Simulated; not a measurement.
Results of a calculation; reference values are marked as such.
Q: These are the eigenvalues of the occupied orbitals of an atom or ion with whole-number occupations (hartree). Level of theory: scalar-relativistic Kohn-Sham, PBE, spin-polarised, spherical densities, finite nucleus; Fermi nuclear charge, rms radius of each element as measured or else 0.836 A^(1/3) + 0.57 fm (a radial shooting solver on a logarithmic mesh with Libxc functionals).

1s up: -5247.836
1s down: -5247.833
2s up: -1021.247
2s down: -1021.244
2p up: -822.7275
2p down: -822.7237
3s up: -271.1311
3s down: -271.0839
3p up: -217.0511
3p down: -217.0007
3d up: -175.9961
3d down: -175.9559
4s up: -78.71788
4s down: -78.68711
4p up: -61.09655
4p down: -61.07048
4d up: -45.45127
4d down: -45.42172
4f up: -29.65164
4f down: -29.60560
5s up: -24.73054
5s down: -24.58796
5p up: -19.02690
5p down: -18.84973
5d up: -13.56256
5d down: -13.35881
6s up: -9.89330
6s down: -9.67501
5f up: -8.33605
6p up: -8.07721

Which element is it, and in what charge state? The configuration may be excited. Open shells, if any, are filled with parallel spins first.

A: Z = 100, fermium, charge +13: Fm13+ in [Hg] 5f6 6p1. The list shows which subshells hold electrons but not how many an open one holds; the 1s level, -5247.8 hartree, gives Z - s = 102.4 by -(Z - s)^2/2, which with screening and relativity narrows Z to a few neighbours, and the depths of the outer levels then fix element, charge and occupations together.

The run behind this needed 0.33 s of wall time on one thread (processor not recorded).
